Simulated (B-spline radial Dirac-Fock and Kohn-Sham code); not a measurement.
Model: Dirac-Fock (average of configuration) total-energy differences with a finite nucleus, the Breit interaction including its frequency dependence, and self-energy and vacuum-polarisation corrections. Program: an atomic code on a B-spline grid. Free atoms and ions in their tabulated ground configurations, energies from the vacuum level.

Problem. Order these levels by binding energy, lowest first.
A. Eu⁺ 4p1/2
B. Gd³⁺ 4d3/2
C. Lr²⁺ 5d5/2
D. Fr⁷⁺ 5s
E. Th⁺ 4f5/2
F. Re⁶⁺ 4d3/2

Solution. C (184.7 eV), B (190.7 eV), A (308.3 eV), D (328.4 eV), E (361.8 eV), F (369.0 eV).

Values without a named source are computed, but for edge energies of neutral atoms, which are taken from tables.
